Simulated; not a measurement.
Input (LC-wPBE/def2-TZVPD):

Input:
```yaml
crystal:
  periodic: [false, false, false]
  atoms:
    - {symbol: C, position_ang: [0.09501344, -0.08067266, 1.26141555]}
    - {symbol: I, position_ang: [0.98121667, 1.55821321, -0.04635199]}
    - {symbol: I, position_ang: [-0.99197291, -1.54908046, -0.09644977]}
basis:
  gaussian:
    orbitals: def2-TZVPD
hamiltonian:
  xc: {name: LC-wPBE}
total_charge: -1
magnetization: {spin_polarized: true, initial_magnetization: 1}
output: {forces: true}
```

End of the output:

```
integrals: 0.09 GiB planned
1002 factors; their error is unknown
integrals: 0.12 GiB planned
369 factors; integrals over basis functions are off by at most 1.7e-4 eV
mean field: 0.92 GiB planned
mean field evaluation 1: about -17238.0377 eV, gradient 1.4e1 eV
mean field evaluation 2: about -17238.3428 eV, gradient 1.5e1 eV
mean field evaluation 4: about -17239.1212 eV, gradient 1.2e0 eV
mean field evaluation 8: about -17239.1472 eV, gradient 1.0e-1 eV
mean field evaluation 16: about -17239.1292 eV, gradient 3.1e-3 eV
mean field -17239.12923420 eV, -633.5263142553 hartree, gradient 1.5e-5 eV, S^2 0.761214; 2 other end points of the search recorded, 0 dependent functions left out
the calculation of the forces begins
reference -17239.12923420 eV, -633.5263142555 hartree; 29, 28 occupied and 126, 127 virtual orbitals, 1002 factors
Total energy: -17239.12923420 eV, -633.5263142555 hartree
Atom 0 at     0.095013    -0.080673     1.261416 Å, force    -0.044596     0.037865    -0.592066 eV/Å
Atom 1 at     0.981217     1.558213    -0.046352 Å, force    -0.304812    -0.534052     0.287728 eV/Å
Atom 2 at    -0.991973    -1.549080    -0.096450 Å, force     0.349408     0.496187     0.304338 eV/Å
Dipole moment:    -0.025068     0.021284    -0.332802 e Å
```
